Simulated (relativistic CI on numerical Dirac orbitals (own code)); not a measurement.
# Electric-dipole transitions in Mt9+

Computed by Dirac-Coulomb-Breit CI, orbitals from a KLI potential per configuration, model QED, unscaled Slater integrals (own radial code, finite nucleus).

Configurations in the expansion (outside the closed core [Xe] 4f14 5d10): 5f¹⁴6s²6p⁶, 5f¹⁴6s²6p⁵6d, 5f¹³6s²6p⁶6d, 5f¹⁴6s²6p⁵6f, 5f¹³6s²6p⁶7s, 5f¹⁴6s²6p⁵7s, 5f¹⁴6s6p⁶6d, 5f¹³6s²6p⁶5g, 5f¹⁴6s²6p⁵6g, 5f¹³6s²6p⁶7p, 5f¹⁴6s²6p⁵7p. Double excitations out of closed p, d and f shells are left out; levels of such configurations are missing from the list, as are those of other unlisted configurations, and high levels can miss mixing partners.

| λ vac (Å) | Lower | Upper | A (s⁻¹) | log gf | S velocity/length |
| --- | --- | --- | --- | --- | --- |
| 91.417 | 5f¹⁴6s²6p⁶ ¹S0 [1] | 5f¹³6s²6p⁶5g ¹P°1 [115] | 2.75e+12 | 1.01 | 0.65 |
| 142.35 | 5f¹⁴6s²6p⁶ ¹S0 [1] | 5f¹⁴6s²6p⁵6d ¹P°1 [47] | 4.70e+11 | 0.63 | 0.57 |
| 153.92 | 5f¹⁴6s²6p⁵6d ¹D°2 [7] | 5f¹⁴6s6p⁶6d ¹D2 [96] | 1.36e+11 | 0.38 | 0.81 |
| 154.91 | 5f¹⁴6s²6p⁵6d ³P°1 [3] | 5f¹⁴6s6p⁶6d ³D1 [73] | 1.55e+11 | 0.22 | 0.77 |
| 157.13 | 5f¹⁴6s²6p⁵6d ³F°3 [4] | 5f¹⁴6s6p⁶6d ³D2 [75] | 1.98e+11 | 0.56 | 0.82 |
| 157.38 | 5f¹⁴6s²6p⁵6d ³D°3 [8] | 5f¹⁴6s6p⁶6d ¹D2 [96] | 1.07e+11 | 0.30 | 0.83 |
| 157.38 | 5f¹⁴6s²6p⁵6d ³F°4 [6] | 5f¹⁴6s6p⁶6d ³D3 [89] | 1.87e+11 | 0.69 | 0.84 |
| 158.24 | 5f¹⁴6s²6p⁵6d ³D°2 [5] | 5f¹⁴6s6p⁶6d ³D1 [73] | 1.44e+11 | 0.21 | 0.82 |
| 162.63 | 5f¹⁴6s²6p⁵6d ³D°3 [8] | 5f¹⁴6s6p⁶6d ³D3 [89] | 8.10e+10 | 0.35 | 0.86 |
| 192.05 | 5f¹⁴6s²6p⁶ ¹S0 [1] | 5f¹³6s²6p⁶6d ¹P°1 [29] | 2.50e+11 | 0.62 | 0.53 |
| 234.29 | 5f¹⁴6s²6p⁶ ¹S0 [1] | 5f¹⁴6s²6p⁵6d ¹P°1 [9] | 6.91e+10 | 0.23 | 0.41 |
| 252.58 | 5f¹⁴6s²6p⁵6d ³P°0 [2] | 5f¹⁴6s²6p⁵6f ³D1 [50] | 4.21e+10 | 0.08 | 0.84 |
| 254.60 | 5f¹⁴6s²6p⁵6d ³F°2 [39] | 5f¹⁴6s²6p⁵6f ³G3 [111] | 9.31e+10 | 0.80 | 0.90 |
| 255.24 | 5f¹⁴6s²6p⁵6d ³P°1 [3] | 5f¹⁴6s²6p⁵6f ³D2 [51] | 4.74e+10 | 0.36 | 0.86 |
| 257.13 | 5f¹⁴6s²6p⁵6d ³D°2 [5] | 5f¹⁴6s²6p⁵6f ¹F3 [55] | 3.40e+10 | 0.37 | 0.95 |
| 259.23 | 5f¹⁴6s²6p⁵6d ³D°2 [5] | 5f¹⁴6s²6p⁵6f ³F3 [54] | 3.34e+10 | 0.37 | 0.91 |
| 259.75 | 5f¹⁴6s²6p⁵6d ³F°3 [4] | 5f¹⁴6s²6p⁵6f ³G4 [52] | 8.60e+10 | 0.89 | 0.94 |
| 267.51 | 5f¹⁴6s²6p⁵6d ³P°2 [45] | 5f¹⁴6s²6p⁵6f ³D3 [114] | 1.09e+11 | 0.91 | 0.80 |
| 273.34 | 5f¹⁴6s²6p⁵6d ¹D°2 [7] | 5f¹⁴6s²6p⁵6f ¹F3 [55] | 4.44e+10 | 0.54 | 0.91 |
| 273.77 | 5f¹⁴6s²6p⁵6d ³F°4 [6] | 5f¹⁴6s²6p⁵6f ³G5 [53] | 8.93e+10 | 1.04 | 0.89 |
| 275.72 | 5f¹⁴6s²6p⁵6d ¹D°2 [7] | 5f¹⁴6s²6p⁵6f ³F3 [54] | 2.80e+10 | 0.35 | 0.86 |
| 276.77 | 5f¹⁴6s²6p⁵6d ³F°3 [46] | 5f¹⁴6s²6p⁵6f ³G4 [112] | 8.73e+10 | 0.96 | 0.91 |
| 281.80 | 5f¹⁴6s²6p⁵6d ³D°3 [8] | 5f¹⁴6s²6p⁵6f ³F4 [56] | 7.27e+10 | 0.89 | 0.94 |
| 305.60 | 5f¹⁴6s²6p⁵6d ¹P°1 [9] | 5f¹⁴6s²6p⁵6f ¹D2 [57] | 3.87e+10 | 0.43 | 1.11 |
| 339.37 | 5f¹³6s²6p⁶6d ³H°6 [14] | 5f¹³6s²6p⁶7p ³G5 [58] | 1.93e+10 | 0.57 | 0.85 |
| 346.41 | 5f¹⁴6s²6p⁵6d ³F°4 [6] | 5f¹⁴6s²6p⁵7p ³D3 [38] | 2.03e+10 | 0.41 | 0.82 |
| 417.25 | 5f¹³6s²6p⁶6d ³H°5 [11] | 5f¹³6s²6p⁶7p ³G4 [42] | 1.41e+10 | 0.52 | 0.84 |
| 437.74 | 5f¹⁴6s²6p⁵6d ³F°3 [4] | 5f¹⁴6s²6p⁵7p ³D2 [35] | 1.39e+10 | 0.30 | 0.82 |
| 535.94 | 5f¹³6s²6p⁶7s ³F°4 [32] | 5f¹³6s²6p⁶7p ³G5 [58] | 1.46e+10 | 0.84 | 1.00 |
| 548.42 | 5f¹⁴6s²6p⁵7s ³P°2 [18] | 5f¹⁴6s²6p⁵7p ³D3 [38] | 1.06e+10 | 0.53 | 1.00 |

Terms are leading LS components. Brackets give the number of a level in order of energy, since labels repeat. The list gives strong lines, with weight on those to low levels. Levels whose partners in the same complex of configurations lie outside the list can be far off, and so can their lines. Rates are taken at the computed energies, electric ones in the length gauge. A velocity-to-length ratio far from 1 marks an uncertain rate.

At this charge transitions that keep the count of f electrons are usually good to a few per cent. Levels and lines within the n = 5 or 6 shells can be off by up to 10 % or somewhat more, and those that change n by about 2 %, since core polarisation is missing. Levels that differ in their count of f electrons can be misplaced by several ten thousand cm⁻¹, since the correlation energy of f electrons is missing or only estimated; rates across such gaps can be off by orders of magnitude.

LS names give the leading component of a level, which can be under half, so a name can repeat, a term be missing and a line seem to break the LS rules.

The run behind this took 2.2 s (wall time) on one thread of Intel Xeon Platinum 8375C (Ice Lake). The host was shared with other jobs.
